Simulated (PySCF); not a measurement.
Nuclear repulsion and electron count by hand

System: CrFO₂, charge +1, singlet, geometry from GFN2-xTB (such geometries of metal compounds can be far from the true shape) (the multiplicity is a formal guess). Level: B3LYP5/def2-SVP (PySCF). Sums are taken with unrounded values, so a last digit can differ.

Coordinates (Å):

```
atom         x         y         z
----  --------  --------  --------
Cr1    0.12143   0.18906   0.16460
O2     1.30090  -0.48117  -0.58008
O3    -0.53573  -0.80739   1.14955
F4    -1.00395   0.64124  -0.94512
```

### Question
Work out the nuclear repulsion energy and the numbers of alpha and beta electrons.

### Answer
In atomic units each pair adds Z_i Z_j / r_ij, with r in bohr (1 bohr = 0.529177 Å).
| pair | r (Å) | r (bohr) | Z_i Z_j | term (Eh) |
|---|---|---|---|---|
| Cr1-O2 | 1.5475 | 2.9244 | 192 | 65.6536 |
| Cr1-O3 | 1.5475 | 2.9244 | 192 | 65.6536 |
| Cr1-F4 | 1.6439 | 3.1065 | 216 | 69.5309 |
| O2-O3 | 2.5439 | 4.8072 | 64 | 13.3133 |
| O2-F4 | 2.5895 | 4.8934 | 72 | 14.7137 |
| O3-F4 | 2.5895 | 4.8934 | 72 | 14.7137 |
The sum is 243.5789 Eh; PySCF gives 243.5789 Eh. The atomic numbers add up to 49, so at charge +1 there are 48 electrons; multiplicity 1 means 0 unpaired, so 24 alpha and 24 beta.
